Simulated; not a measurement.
Gas-phase electronic energies from the program, PBE0-D4/def2-TZVP geometries. CCSD(T)/CBS adds triple-zeta CCSD(T) − MP2 to the extrapolated MP2 energy (def2 sets, frozen cores). Functionals use def2-TZVPP. For Ga, Se outer-core shells are correlated without core-valence functions, which leaves a few kJ/mol of doubt a bond. Scalar relativity is left out up to krypton. One conformer a species, not always the lowest.

Reaction (formal exchange of groups at the Se–Ga bond): `[Cl][Ga]([Cl])[SeH]` + `C=C(O)Cl` → `C=C(Cl)[SeH]` + `[OH][Ga]([Cl])[Cl]`

CCSD(T)/CBS gives +0.33 eV.

(1) Another level gave +0.42 eV. Which?
A. B2PLYP/def2-TZVPP
B. PBE0-D4/def2-TZVPP
C. r2SCAN/def2-TZVPP
D. ωB97X-V/def2-TZVPP

Largest T1 diagnostic among the species: 0.012.

## Answers

(1) D. ωB97X-V 0.42, r2SCAN 0.47, PBE0-D4 0.52, B2PLYP 0.36 eV.

From PBE to PBE0 (25 % exact exchange), in def2-TZVPP and without D4, ΔE moves by +0.04 eV. At CCSD(T), def2-SVP lies +0.14 eV from the extrapolated value and def2-TZVPP −0.02 eV.

CCSD(T)/CBS has its own doubt, a few kJ/mol and more with outer-core shells, so smaller differences from it don't rank the levels.

Wall-clock times of runs on species here (5 to 7 atoms): PBE0-D4/def2-TZVPP single point (4 runs), 1.4 to 6 s each; PBE0-D4/def2-TZVP vibrational analysis (4 runs), 44 s to 2.8 min each. They ran on 2 to 4 threads of various Arm Neoverse and Intel Xeon processors (where recorded). Some hosts were shared, so the times are rough. The program was a development build.
